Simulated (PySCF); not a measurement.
Isomers of C6H9ClO2, mass 148.029 u with the commonest isotopes. The calculation used PBE0/pcSseg-1 in PySCF (dipole) on a GFN2-xTB geometry, gas phase. One conformer each, none proved a minimum here; rigid rotors.

Question: Order these by radius of gyration √(Σ m r²/M), largest first.
A. `[CH3:1][CH2:2]/[C:3](=[CH:4]/[C:5](=[O:6])[Cl:7])[O:8][CH3:9]` with C1–C2–C3–C4 1°, C3–C4–C5–O6 0°, C2–C3–O8–C9 0°
B. `[CH3:1][O:2][C:3]1([C:4](=[O:5])[Cl:6])[CH2:7][CH2:8][CH2:9]1` with C1–O2–C3–C4 -67°, O2–C3–C4–O5 144°, O2–C3–C7–C8 126°, C3–C7–C8–C9 -11°, C7–C8–C9–C3 11°, O2–C3–C9–C8 -131°
C. `[CH3:1][CH2:2]/[C:3](=[CH:4]/[O:5][CH3:6])[C:7](=[O:8])[Cl:9]` with C1–C2–C3–C4 95°, C3–C4–O5–C6 -177°, C2–C3–C7–O8 -5°
D. `[CH3:1][O:2][C@@:3]1([CH3:4])[CH2:5][C@@H:6]1[C:7](=[O:8])[Cl:9]` with C1–O2–C3–C4 58°, C5–C6–C7–O8 -19°

Answer: A (2.426 Å), C (2.242 Å), D (2.220 Å), B (2.002 Å).

Question: Order these by dipole moment, largest first.
A. `[CH3:1][O:2][C@H:3]1[CH2:4][C@@H:5]([C:6](=[O:7])[Cl:8])[CH2:9]1` with C1–O2–C3–C4 180°, C4–C5–C6–O7 106°, O2–C3–C4–C5 130°, C3–C4–C5–C6 -129°, C4–C5–C9–C3 10°, O2–C3–C9–C5 -126°
B. `[CH3:1][O:2][C@@:3]1([CH3:4])[CH2:5][C@@H:6]1[C:7](=[O:8])[Cl:9]` with C1–O2–C3–C4 58°, C5–C6–C7–O8 -19°
C. `[CH3:1][CH2:2]/[C:3](=[CH:4]/[O:5][CH3:6])[C:7](=[O:8])[Cl:9]` with C1–C2–C3–C4 95°, C3–C4–O5–C6 -177°, C2–C3–C7–O8 -5°
D. `[CH3:1][CH2:2]/[C:3](=[CH:4]/[C:5](=[O:6])[Cl:7])[O:8][CH3:9]` with C1–C2–C3–C4 1°, C3–C4–C5–O6 0°, C2–C3–O8–C9 0°
E. `[CH2:1]=[C:2]([CH2:3][Cl:4])[O:5][C:6](=[O:7])[CH2:8][CH3:9]` with C1–C2–C3–Cl4 -99°, C1–C2–O5–C6 28°, C2–O5–C6–O7 -1°, O5–C6–C8–C9 -169°

Answer: D (7.16 D), C (6.00 D), A (3.88 D), B (3.00 D), E (2.57 D).

Question: Order these by rotational constant A, largest first.
A. `[CH3:1][O:2][C:3]1([C:4](=[O:5])[Cl:6])[CH2:7][CH2:8][CH2:9]1` with C1–O2–C3–C4 -67°, O2–C3–C4–O5 144°, O2–C3–C7–C8 126°, C3–C7–C8–C9 -11°, C7–C8–C9–C3 11°, O2–C3–C9–C8 -131°
B. `[CH3:1][O:2][C@H:3]1[CH2:4][C@@H:5]([C:6](=[O:7])[Cl:8])[CH2:9]1` with C1–O2–C3–C4 180°, C4–C5–C6–O7 106°, O2–C3–C4–C5 130°, C3–C4–C5–C6 -129°, C4–C5–C9–C3 10°, O2–C3–C9–C5 -126°
C. `[CH2:1]=[C:2]([CH2:3][Cl:4])[O:5][C:6](=[O:7])[CH2:8][CH3:9]` with C1–C2–C3–Cl4 -99°, C1–C2–O5–C6 28°, C2–O5–C6–O7 -1°, O5–C6–C8–C9 -169°
D. `[CH3:1][CH2:2]/[C:3](=[CH:4]/[C:5](=[O:6])[Cl:7])[O:8][CH3:9]` with C1–C2–C3–C4 1°, C3–C4–C5–O6 0°, C2–C3–O8–C9 0°
E. `[CH3:1][O:2][C@@:3]1([CH3:4])[CH2:5][C@@H:6]1[C:7](=[O:8])[Cl:9]` with C1–O2–C3–C4 58°, C5–C6–C7–O8 -19°
F. `[CH3:1][CH2:2]/[C:3](=[CH:4]/[O:5][CH3:6])[C:7](=[O:8])[Cl:9]` with C1–C2–C3–C4 95°, C3–C4–O5–C6 -177°, C2–C3–C7–O8 -5°

Answer: B (3522 MHz), C (2452 MHz), E (2176 MHz), D (2021 MHz), A (1862 MHz), F (1552 MHz).

```
                    SMILES  point group  Ia (u·Å²)  Ib (u·Å²)  Ic (u·Å²)      κ  μa (D)  μb (D)  μc (D)
CO[C@@]1(C)C[C@@H]1C(=O)Cl           C1     232.27     569.73     656.63  -0.83    2.85    0.93    0.13
        CC/C(=C/C(=O)Cl)OC            –     250.11     625.86     866.45  -0.69    6.93    1.81    0.03
        CC/C(=C/OC)C(=O)Cl           C1     325.54     443.45     719.29   0.03    3.10    5.13    0.13
          C=C(CCl)OC(=O)CC           C1     206.13     720.60     820.81  -0.91    0.29    0.34    2.53
         COC1(C(=O)Cl)CCC1           C1     271.36     407.97     507.66  -0.44    2.08    1.51    0.02
CO[C@H]1C[C@@H](C(=O)Cl)C1           C1     143.49     775.48     829.48  -0.97    2.85    1.15    2.38
```

Cost: 6 timed runs behind this (PBE0/pcSseg-1 NMR shielding; inputs of 18 atoms) took 31 s to 2.4 min of wall time each (median 51 s), on one thread of various Arm Neoverse processors (where recorded). Some hosts were shared, so the times are rough.
